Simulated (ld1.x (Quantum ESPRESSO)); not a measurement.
## samarium: ultrasoft pseudisation with PBE, fully relativistic reference atom.

ld1.x (Quantum ESPRESSO) 7.5 input, shortened:

```
&input
   title='Sm', zed=62., rel=2, dft='PBE', iswitch=3,
   config='[Xe] 4f6 5d1 6s1 6p0', rel_dist='average'
 /
 &inputp
   pseudotype=3, tm=.true., lloc=-1, rcloc=1.55,
   nlcc=.true., new_core_ps=.true.,
   which_augfun='PSQ', rmatch_augfun=0.85
 /
8
5S  1  0   2.00   0.00  1.80  2.10  0.0
6S  2  0   1.00   0.00  1.80  2.10  0.0
5P  2  1   6.00   0.00  2.65  3.15  0.0
6P  3  1   0.00   0.00  2.65  3.15  0.0
5D  3  2   1.00   0.00  2.85  3.55  0.0
5D  3  2   0.00   1.15  2.85  3.55  0.0
4F  4  3   6.00   0.00  1.05  1.40  0.0
4F  4  3   0.00   0.20  1.05  1.40  0.0
 &test
   configts(1)='4f6 5s2 5p6 5d1 6s1 6p0'
 /
```

Open shells are filled in proportion to 2j + 1 (rel_dist='average').

Problem. Is the overlap operator S = 1 + Σ q|β⟩⟨β| positive definite (Bessel basis up to 400 Ry)?

Solution. No: its lowest eigenvalue is -1.619, in the d3/2 channel, so the generalised eigenproblem breaks down once the basis is large enough.

Its largest configuration-test error is -21 meV (4f6 5s2 5p6 5d0 6s0 6p0). Test run stopped at test 4 of 7 (negative norm?).

The ghost test of this file was not conclusive. Its overlap operator is not positive definite in a basis up to 400 Ry (lowest eigenvalue s -0.53, p1/2 -0.73, p3/2 -0.65, d3/2 -1.62, d5/2 -1.48), so the file is unfit for use: the generalised eigenproblem breaks down once the basis is large enough, and its test numbers describe a broken file.

Run time: the run behind this took 3.9 s of wall time on one thread (processor not recorded).
